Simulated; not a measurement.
The polonium ion Po37+, 47 electrons, occupied as [Kr] 4d10 6d1 (not the ground configuration).

Calculated with a radial shooting solver on a logarithmic mesh with Libxc functionals: Dirac Kohn-Sham, PBE, spin-unpolarised, spherical densities, finite nucleus; open shells are shared between the two j in proportion to 2j + 1; Fermi nuclear charge, rms radius 5.5628 fm.

Energy parts (eV):
| part | energy |
|---|---|
| total | -583228.54 |
| kinetic | 688155.29 |
| electron-nucleus | -1406803.87 |
| Hartree | 144762.63 |
| exchange-correlation | -9342.59 |

Orbitals (lengths in bohr, moments of r in powers of bohr):
orbital  occ.  eigenvalue (eV)       <r^4>
1s1/2       2        -94575.19   3.139e-07
2s1/2       2        -18324.41  0.00004455
2p1/2       2        -17679.95  0.00002609
2p3/2       4        -15225.50  0.00004332
3s1/2       2        -5612.039    0.001557
3p1/2       2        -5322.102    0.001339
3p3/2       4        -4763.564    0.001919
3d3/2       4        -4290.858    0.001240
3d5/2       6        -4173.018    0.001378
4s1/2       2        -2337.895     0.02604
4p1/2       2        -2210.363     0.02599
4p3/2       4        -2044.434     0.03446
4d3/2       4        -1839.680     0.03314
4d5/2       6        -1805.729     0.03572
6d3/2     0.4        -677.5093       2.140
6d5/2     0.6        -670.6206       2.230

The highest occupied level is 6d5/2 at -670.62 eV. Summed over all electrons, <r^2> = 4.561 bohr^2, which gives a Langevin (diamagnetic) susceptibility term of -3.61 x 10^-6 cm^3/mol. The electron density at the nucleus is 3.215e+06 e/bohr^3. The density falls to 0.001 e/bohr^3 at r = 1.89 bohr.

Timing: the run behind this took 0.16 s (wall time) on one thread of Arm Neoverse N1. The host was shared with other jobs.
